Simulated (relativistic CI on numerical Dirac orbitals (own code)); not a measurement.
## Slater and spin-orbit integrals, Es XXVI

Computed by Dirac-Coulomb-Breit CI, orbitals from a KLI potential per configuration, a model potential for QED, unscaled Slater integrals (own radial code, finite nucleus).

Slater integrals F^k, G^k are unscaled and averaged over j, outside the closed core [Kr] 4d10 4f14; ζ comes from projecting the Hamiltonian with its Breit term on Σ l·s of the shell.

- 5s2.5p6.5d6: F^2(5d,5d) = 154210, F^4(5d,5d) = 106650, ζ(5d) = 54373 cm⁻¹; <r>(5d) = 0.6776, <r^2>(5d) = 0.5159 (bohr units).
- 5s2.5p6.5d5.5f: F^2(5d,5d) = 154270, F^4(5d,5d) = 106690, ζ(5d) = 54584, F^2(5d,5f) = 143540, F^4(5d,5f) = 97977, G^1(5d,5f) = 177880, G^3(5d,5f) = 114080, G^5(5d,5f) = 83331, ζ(5f) = 8501 cm⁻¹; <r>(5d) = 0.6772, <r^2>(5d) = 0.5153, <r>(5f) = 0.7459, <r^2>(5f) = 0.6304 (bohr units).
- 5s2.5p5.5d7: ζ(5p) = 544200, F^2(5d,5d) = 154300, F^4(5d,5d) = 106710, F^2(5p,5d) = 159650, G^1(5p,5d) = 197420, G^3(5p,5d) = 126170, ζ(5d) = 54624 cm⁻¹; <r>(5p) = 0.6141, <r^2>(5p) = 0.4224, <r>(5d) = 0.6771, <r^2>(5d) = 0.5152 (bohr units).

Give the Racah parameters of the d shell in 5s2.5p6.5d6.

B = F²/49 − 5F⁴/441 = 1938 cm⁻¹ and C = 35F⁴/441 = 8464 cm⁻¹.

Averages of the first 10 configurations, taken without configuration mixing, which lowers the lowest level and can move excited configurations by several eV; other configurations of the list can lie among them:

```csv
Configuration,Parity,States,Average energy above the lowest level (eV)
5s2.5p6.5d6,even,210,30.3
5s2.5p6.5d5.5f,odd,3528,189.5
5s2.5p5.5d7,odd,720,203.2
5s2.5p4.5d8,even,675,378.5
5s2.5p6.5d5.6s,even,504,190.8
5s2.5p6.5d5.5g,even,4536,333.3
5s.5p6.5d7,even,240,356.7
5s2.5p6.5d5.6p,odd,1512,252.8
5s2.5p6.5d4.6s2,even,210,355.0
5s2.5p6.5d4.5f.6s,odd,5880,351.4
```

Time and hardware: the calculation behind this took 1.7 s of wall time on one thread (processor not recorded).
